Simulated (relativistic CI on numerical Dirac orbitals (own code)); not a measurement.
Cn LX: computed level list

Method of calculation: Dirac-Coulomb-Breit CI, orbitals from a KLI potential per configuration, QED by a radiative potential, unscaled Slater integrals (own radial code, finite nucleus).

CI space (outside the closed core [Ar] 3d10): 4s2 4p6 4d10 4f7, 4s2 4p6 4d9 4f8, 4s2 4p6 4d10 4f6 5s, 4s2 4p5 4d10 4f8, 4s2 4p6 4d10 4f5 5s2, 4s2 4p6 4d10 4f6 5p, 4s 4p6 4d10 4f8, 4s2 4p6 4d10 4f6 6s, 4p6 4d10 4f9, 4p6 4d10 4f7 5s2. Levels of other configurations are missing.

The lowest level is 4s2 4p6 4d10 4f7 4D°_7/2, with 20 % of that term; Hund's rules for 4s2 4p6 4d10 4f7 give 8S° with J = 7/2, of which the calculation keeps J, while another term leads.

```tsv
No.	Configuration	Term	J	E (eV)	%	Next component (%)	Landé g
1	4s2 4p6 4d10 4f7	4D°	7/2	0.0000	20	17 2F°	1.220
2	4s2 4p6 4d10 4f7	6P°	7/2	32.5153	25	20 4H°	1.277
3	4s2 4p6 4d10 4f7	4H°	9/2	40.1830	23	19 4G°	1.133
4	4s2 4p6 4d10 4f7	4F°	5/2	40.4841	21	20 4D°	1.160
5	4s2 4p6 4d10 4f7	4K°	17/2	41.8854	28	27 2L°	1.070
6	4s2 4p6 4d10 4f7	2H°	11/2	45.3441	22	17 4G°	1.074
7	4s2 4p6 4d10 4f7	2F°	7/2	45.7582	18	17 4D°	1.156
8	4s2 4p6 4d10 4f7	2I°	13/2	46.1212	25	19 4H°	1.059
9	4s2 4p6 4d10 4f7	2G°	9/2	48.3565	19	16 4G°	1.104
10	4s2 4p6 4d10 4f7	4S°	3/2	48.4626	20	17 2P°	1.604
11	4s2 4p6 4d10 4f7	4I°	15/2	49.8620	22	20 2K°	1.086
12	4s2 4p6 4d10 4f7	4H°	11/2	53.1012	20	17 2H°	1.121
13	4s2 4p6 4d10 4f7	4D°	5/2	54.0689	20	16 4F°	1.077
14	4s2 4p6 4d10 4f7	4H°	13/2	55.3936	20	20 2I°	1.095
15	4s2 4p6 4d10 4f7	2G°	7/2	57.0323	20	19 4G°	1.027
16	4s2 4p6 4d10 4f7	4D°	3/2	59.2564	29	21 4F°	0.887
17	4s2 4p6 4d10 4f7	4D°	1/2	62.0799	58	24 2P°	0.274
18	4s2 4p6 4d10 4f7	2H°	9/2	62.1563	23	23 2G°	1.015
19	4s2 4p6 4d10 4f7	8S°	7/2	70.0448	31	16 2F°	1.291
20	4s2 4p6 4d10 4f7	2F°	5/2	71.8491	36	25 4G°	0.835
21	4s2 4p6 4d10 4f7	6D°	9/2	76.4775	26	24 6I°	1.178
22	4s2 4p6 4d10 4f7	6I°	17/2	77.8399	32	23 4N°	1.066
23	4s2 4p6 4d10 4f7	6P°	5/2	79.1625	33	17 4G°	1.255
24	4s2 4p6 4d10 4f7	6I°	11/2	79.4753	34	18 4H°	1.108
25	4s2 4p6 4d10 4f7	6I°	15/2	80.7504	31	25 4K°	1.098
26	4s2 4p6 4d10 4f7	6D°	7/2	81.1596	25	16 6I°	1.090
27	4s2 4p6 4d10 4f7	6I°	13/2	81.4147	35	15 4H°	1.092
28	4s2 4p6 4d10 4f7	2O°	23/2	82.2483	45	31 4N°	1.040
29	4s2 4p6 4d10 4f7	2M°	19/2	82.6170	31	29 4N°	1.044
30	4s2 4p6 4d10 4f7	6D°	3/2	83.2144	17	16 6F°	1.127
```

Energies count from the lowest computed level; ° marks odd parity.

The mean weight of the leading LS term, summed over parents, in these 30 levels is 27 %, and that of the leading jj configuration (from the same eigenvectors) 94 %, so jj coupling describes them better and the LS labels are nominal.

At this charge energies of transitions that change n are usually good to better than 1 %, and those within a shell (Δn = 0) to a few per cent.

LS names give the leading component of a level, which can be under half, so a name can repeat, a term be missing and a line seem to break the LS rules.

The calculation behind this took 12 s of wall time on one thread (processor not recorded).
